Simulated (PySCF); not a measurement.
Ge(F)(Me)3, SMILES [CH3][Ge]([CH3])([CH3])[F] (PBE0/def2-SVP optimised geometry):

```
14

C     -1.690    -1.087     1.620
Ge    -0.929    -0.333     0.000
C     -1.691    -1.086    -1.620
C      1.013    -0.333     0.000
F     -1.401     1.363     0.000
H     -1.464    -2.162     1.690
H     -1.278    -0.585     2.508
H     -2.783    -0.960     1.624
H     -1.304    -0.561    -2.505
H     -1.435    -2.153    -1.709
H     -2.786    -0.990    -1.609
H      1.401    -1.363     0.017
H      1.395     0.197     0.884
H      1.397     0.169    -0.900
```

Method: PBE0/def2-TZVP (PySCF).

Q: What are the frontier orbital energies and the dipole moment?

A: HOMO-2 -10.62 eV, HOMO-1 -8.45 eV, HOMO -8.45 eV, LUMO 0.78 eV, LUMO+1 1.52 eV; dipole moment 2.58 D.

On the same geometry PBE/def2-TZVP (PySCF) gives HOMO-2 -8.70 eV, HOMO-1 -7.09 eV, HOMO -7.09 eV, LUMO 0.01 eV, LUMO+1 0.54 eV; dipole moment 2.45 D.

Meta-Löwdin charges at PBE0/def2-TZVP: C1 -0.59, Ge2 1.10, C3 -0.59, C4 -0.59, F5 -0.54, H6 0.13, H7 0.13, H8 0.13, H9 0.13, H10 0.13, H11 0.13, H12 0.13, H13 0.13, H14 0.13.
